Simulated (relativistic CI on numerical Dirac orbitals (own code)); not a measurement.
Radial Dirac CI calculation of Mg V.

Command:

```sh
python run_levels.py task.json out
```

Input:

```
atom Mg  Z=12  charge=4  electrons=8
nucleus A=24  rms_radius_fm=3.0570
hamiltonian dirac-coulomb  breit=on  qed=on  c_scale=10
orbitals kli  potential=per-configuration
slater_scale 1
correlation none
mixing on
grid step=0.0125 r_max=16.6
scf mixing=0.4 start=green max_iterations=150 tolerance=2e-08 node_fill=0.05
configurations
  [He] 2s2 2p4
  [He] 2s 2p5
  [He] 2p6
end
```

Output:

```
SCF 1: [He] 2s2 2p4
 iter      energy (Ha)   residual   last orbital (Ha)
    1      -189.341061   1.24e+00     -8.46193
    2      -191.233512   6.33e-01     -6.81337
    3      -191.895935   3.11e-02     -5.33819
    4      -191.899373   1.52e-02     -5.41653
    5      -191.899504   2.31e-04     -5.37624
    6      -191.899507   2.56e-04     -5.37675
    7      -191.899506   9.27e-07     -5.37607
    8      -191.899506   1.83e-07     -5.37607
    9      -191.899506   4.57e-08     -5.37607
   10      -191.899506   3.62e-11     -5.37607
SCF 2: [He] 2s 2p5
 iter      energy (Ha)   residual   last orbital (Ha)
    1      -187.593572   1.30e+00     -8.46193
    2      -189.776682   6.54e-01     -6.71701
    3      -190.516166   3.56e-02     -5.20170
    4      -190.520641   1.70e-02     -5.28973
    5      -190.520835   3.72e-04     -5.24440
    6      -190.520839   2.85e-04     -5.24534
    7      -190.520840   1.67e-05     -5.24458
    8      -190.520840   3.89e-06     -5.24461
    9      -190.520840   3.82e-08     -5.24462
   10      -190.520840   1.52e-08     -5.24462
SCF 3: [He] 2p6
 iter      energy (Ha)   residual   last orbital (Ha)
    1      -185.529230   1.36e+00     -8.46193
    2      -188.067737   6.71e-01     -6.62295
    3      -188.884749   4.59e-02     -5.07409
    4      -188.892536   3.08e-02     -5.19890
    5      -188.893666   8.75e-04     -5.12809
    6      -188.893663   3.41e-04     -5.12695
    7      -188.893661   1.08e-05     -5.12606
    8      -188.893661   4.15e-06     -5.12608
    9      -188.893661   8.67e-08     -5.12609
   10      -188.893661   1.87e-08     -5.12609
orbital energies (Ha): 1s -50.5263  2s -6.5452  2p1/2 -5.3762  2p3/2 -5.3761
configuration averages (Ha): Dirac-Coulomb, Breit, QED
  2s2 2p4                       -191.899506    0.000301    0.018396
  2s 2p5                        -190.520840    0.000301    0.017719
  2p6                           -188.893661    0.000303    0.017058
levels: no., configuration, term, J, E (cm-1), weight
   1 2s2 2p4                3P   2                0.0  1.00
   2 2s2 2p4                3P   1               17.8  1.00
   3 2s2 2p4                3P   0               26.0  1.00
   4 2s2 2p4                1D   2            37049.7  1.00
   5 2s2 2p4                1S   0            72992.4  0.97
   6 2s 2p5                 3P*  2           289501.8  1.00
   7 2s 2p5                 3P*  1           289518.4  1.00
   8 2s 2p5                 3P*  0           289527.2  1.00
   9 2s 2p5                 1P*  1           415294.9  1.00
  10 2p6                    1S   0           697548.2  0.97
lowest total energy -191.965237 Ha
end: converged
```

Against the reference input this run has: speed of light × 10. The reference run ends at -192.254047 Ha with Breit and QED terms. With a changed speed of light or nuclear radius the levels are not those of the real ion, and the QED model is not rescaled.

With so few configurations and no correlation, terms lie too far apart (by 10 to 50 % or more near neutrality), their order can be wrong, and levels of other configurations are missing.

Run time about 0.093 s of CPU on one thread of Neoverse-N1 (shared host).
